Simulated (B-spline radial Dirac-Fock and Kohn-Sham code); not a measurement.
# Elastic scattering of 8.61 keV electrons by atomic americium

Method: relativistic (Dirac) partial waves in the static field of the Dirac-Fock atom with Furness-McCarthy exchange, without polarisation or absorption potentials. Computed with a B-spline atomic structure program.

Input file task.json (cfg lists n, l and occupation; rrms is the nuclear radius in fm):

```json
{"items": [{
  "Z": 95,
  "q": 0,
  "cfg": [[1, 0, 2], [2, 0, 2], [2, 1, 6], [3, 0, 2], [3, 1, 6], [3, 2, 10], [4, 0, 2], [4, 1, 6], [4, 2, 10], [4, 3, 14], [5, 0, 2], [5, 1, 6], [5, 2, 10], [5, 3, 7], [6, 0, 2], [6, 1, 6], [7, 0, 2]],
  "A": 243,
  "rrms": 5.9048,
  "do": "elastic",
  "energies": [[8610.0, 0]],
  "theta": [5, 10, 15, 20, 25, 30, 35, 40, 45, 50, 55, 60, 65, 70, 75, 80, 85, 90, 95, 100, 105, 110, 115, 120, 125, 130, 135, 140, 145, 150, 155, 160, 165, 170, 175]
}]}
```

Command: `python xray2_run.py task.json out`

```tsv
θ (°)	dσ/dΩ (a₀²/sr)	Sherman function
5	32.5	0.000
10	4.36	-0.002
15	1.36	-0.002
20	0.596	0.004
25	0.307	0.017
30	0.181	0.027
35	0.117	0.023
40	0.0811	0.001
45	0.0595	-0.036
50	0.0460	-0.076
55	0.0374	-0.102
60	0.0315	-0.101
65	0.0271	-0.069
70	0.0236	-0.012
75	0.0205	0.061
80	0.0176	0.142
85	0.0148	0.222
90	0.0123	0.289
95	0.0100	0.330
100	0.00815	0.322
105	0.00683	0.239
110	0.00614	0.074
115	0.00615	-0.129
120	0.00689	-0.290
125	0.00833	-0.368
130	0.0104	-0.377
135	0.0131	-0.348
140	0.0161	-0.304
145	0.0194	-0.256
150	0.0228	-0.210
155	0.0260	-0.168
160	0.0290	-0.129
165	0.0315	-0.094
170	0.0333	-0.061
175	0.0345	-0.030
```

The total elastic cross section is 4.64 a₀², the first transport cross section 0.251 a₀² and the second, weighted with (3/2) sin²θ, 0.356 a₀². The mean deflection is ⟨1 − cos θ⟩ = 0.0541, and 1.7 % of the collisions scatter beyond 90°.

On this grid of angles the cross section has a minimum near 110°.
